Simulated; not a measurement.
All-electron atom: C3+ in [He] 2s1. All-electron calculation, scalar-relativistic Kohn-Sham, XLYP, spin-polarised, spherical densities, point nucleus; open shells are filled with parallel spins first. Program: a radial shooting solver on a logarithmic mesh with Libxc functionals.

Normalised radial functions P(r) = r R(r), r in bohr:

```
   r/bohr * 1s up (the largest magnitude, 1.73, reaches the edge; | marks zero)
  0.02257 |                *
  0.02757 |                    *
   0.0334 |                       *
   0.0408 |                           *
  0.04983 |                                *
  0.06086 |                                    *
  0.07375 |                                         *
  0.09007 |                                              *
     0.11 |                                                  *
   0.1344 |                                                     *
   0.1628 |                                                      *
   0.1989 |                                                      *
   0.2429 |                                                   *
   0.2967 |                                              *
   0.3595 |                                       *
   0.4391 |                              *
   0.5363 |                      *
    0.655 |              *
      0.8 |       *
   0.9694 |   *
    1.184 | *
    1.446 |*
    1.766 *
     2.14 *
    2.614 *
    3.193 *
      3.9 *
```

1s up: eigenvalue -333.01 eV, 0 radial nodes, <r> = 0.269 bohr, 90 % of the charge inside 0.482 bohr.

Run time: the calculation behind this took 0.05 s (wall time) on one thread (processor not recorded).
